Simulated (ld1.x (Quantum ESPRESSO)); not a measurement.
# Plane-wave convergence, RRKJ potential for nitrogen

```json
{
 "Element": "nitrogen",
 "Generator": "ld1.x (Quantum ESPRESSO) 7.5",
 "Type": "norm-conserving RRKJ (Kleinman–Bylander form)",
 "Functional": "LDA (PZ)",
 "Relativity": "scalar-relativistic",
 "Frozen core": "[He]",
 "Valence charge": "5",
 "Reference configuration": "2s2 2p3",
 "Partial waves": "2p (bound): rc 2.35 bohr; 2s (bound): rc 0.80 bohr",
 "Local potential": "the s channel",
 "Core correction": "Bessel-smoothed model core, default radius (core density twice the valence density)"
}
```

The pseudo-atom Hamiltonian at the reference potential is diagonalised in spherical Bessel functions j_l(qr) that vanish at 20 bohr, with q² up to the cutoff. All-electron valence levels (Ry): 2p -0.5323, 2s -1.3541.

Question: How do the lowest levels (Ry) of each channel move with the cutoff, and are there ghosts?

Answer:

```
cutoff (Ry)     p #1     s #1    d #1    d #2    f #1    f #2  Σ f·Δε (mRy)
          8  -0.2309  -1.2088  0.0776  0.1834  0.1198  0.2598        1194.6
         12  -0.4084  -1.2141  0.0776  0.1834  0.1198  0.2598         651.7
         18  -0.5189  -1.2488  0.0776  0.1834  0.1198  0.2598         250.8
         30  -0.5322  -1.3096  0.0776  0.1834  0.1198  0.2598          89.2
         40  -0.5323  -1.3398  0.0776  0.1834  0.1198  0.2598          28.6
         50  -0.5323  -1.3489  0.0776  0.1834  0.1198  0.2598          10.3
         60  -0.5323  -1.3507  0.0776  0.1834  0.1198  0.2598           6.7
         80  -0.5323  -1.3509  0.0776  0.1834  0.1198  0.2598           6.3
        110  -0.5323  -1.3525  0.0776  0.1834  0.1198  0.2598           3.2
        140  -0.5323  -1.3537  0.0776  0.1834  0.1198  0.2598           0.7
        180  -0.5323  -1.3539  0.0776  0.1834  0.1198  0.2598           0.2
        400  -0.5323  -1.3541  0.0776  0.1834  0.1198  0.2598           0.0
```

Result: no extra level below or beside the all-electron valence levels (p, s, d, f tested); 10 mRy is reached at 55 Ry and 1 mRy at 140 Ry.

Its largest configuration-test error is +5957 meV.

The calculation behind this took 0.85 s (wall time) on one thread (processor not recorded).
